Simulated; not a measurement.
The input:
Input:
```yaml
crystal:
  periodic: [false, false, false]
  atoms:
    - {symbol: Cl, position_ang: [-0.00000000, -0.00000000, -0.07393369]}
    - {symbol: H, position_ang: [0.00000000, 0.00000000, 1.25687273]}
basis:
  gaussian:
    orbitals: cc-pVTZ
total_charge: 1
magnetization: {spin_polarized: true, initial_magnetization: 1}
correlation: {method: mp2}
accuracy: high
```

Predict the SCF-reference <S^2> from MP2/cc-pVTZ.

0.761

Predict the MP2 correlation energy from MP2/cc-pVTZ.

-0.1609 Eh

What number of basis functions does MP2/cc-pVTZ give?

48

What is the computed total energy (MP2/cc-pVTZ)?

-459.8442 Eh
